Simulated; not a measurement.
Values are calculated unless marked as measured or tabulated.
Fractional charge and spin in the 7s shell of radium: the spin-up occupation runs from 0 to 1 and the spin-down occupation from 0 to 1; the fullest corner is Ra, [Rn] 7s(up 1, down 1). Code: a radial shooting solver on a logarithmic mesh with Libxc functionals. Model: scalar-relativistic Kohn-Sham, PBE, spin-polarised, spherical densities, point nucleus. Energy (eV) above the fullest corner. The planes named below are the two flat planes that join the four corners, with an edge along up + down = one added electron.

\begin{tabular}{lrrrrr}
down \ up & 0 & 0.25 & 0.5 & 0.75 & 1 \\ \hline
0 & 15.593 & 12.573 & 9.854 & 7.430 & 5.294 \\
0.25 & 12.573 & 9.898 & 7.511 & 5.409 & 3.584 \\
0.5 & 9.854 & 7.511 & 5.446 & 3.656 & 2.134 \\
0.75 & 7.430 & 5.409 & 3.656 & 2.169 & 0.942 \\
1 & 5.294 & 3.584 & 2.134 & 0.942 & 0.000 \\
\end{tabular}

Corners above the fullest one (they belong to Ra+ and the next ion): (up 1, down 0) 5.294 eV, (up 0, down 1) 5.294 eV, (up 0, down 0) 15.593 eV. With half an added electron in each spin the energy lies 0.152 eV from the planes (fractional-spin error, the static-correlation error of a stretched bond), and with half an added electron in spin up alone -0.589 eV (fractional-charge error). For a frontier s shell over closed shells the exact functional lies on the planes.

Time and hardware: 15 timed runs behind this needed 0.44 to 0.47 s of wall time each (median 0.45 s), on one thread (processor not recorded).
